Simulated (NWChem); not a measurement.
System: AlH$_{3}$SOF$_{2}$; SMILES of its parts S.[OH][Al]([F])[F]

Here is an NWChem input.

```
start job
memory heap 200 mb stack 900 mb global 1100 mb
geometry units angstroms noautosym nocenter noautoz
  Al     0.020723    -0.621478    -0.078861
  F      1.246245    -1.246580     0.859963
  F     -1.510534    -0.699861     0.584553
  O      0.177270    -0.604618    -1.780993
  H      0.462514    -1.349497    -2.311231
  S      0.222662     1.854112     0.059227
  H      0.050071     1.858258    -1.284496
  H     -1.098424     1.987686     0.318997
end
basis spherical
  * library def2-svp
end
dft
  xc b3lyp
  iterations 150
  mulliken
end
task dft energy
esp
  recalculate
  probe 0.07
  range 0.3
  factor 1.0
  spacing 0.02
end
task esp
```

All runs use the structure optimised with PBE0/def2-SVP. B3LYP is NWChem's, with the RPA form of VWN correlation.

Atomic charges in e: unrestrained fits to the electrostatic potential beside Mulliken populations; buried atoms are poorly determined by the fit.

Atoms are numbered as in the input.

**Question.** Predict the main results of this run. (B3LYP/def2-SVP.) Quantities: ESP Al1; Mulliken Al1; ESP F2; Mulliken F2; ESP F3; Mulliken F3; ESP O4; Mulliken O4; ESP S6; Mulliken S6; relative RMS misfit of the potential (%).

**Answer.** The ESP Al1 comes out as 1.23 and the Mulliken Al1 is 0.92. The ESP F2 comes out as -0.50, the Mulliken F2 comes out as -0.41 and the ESP F3 is -0.51. The Mulliken F3 is -0.42 and the ESP O4 is -0.89. The Mulliken O4 is -0.50 and the ESP S6 comes out as -0.14. The Mulliken S6 is -0.03. The relative RMS misfit of the potential (%) is 15.
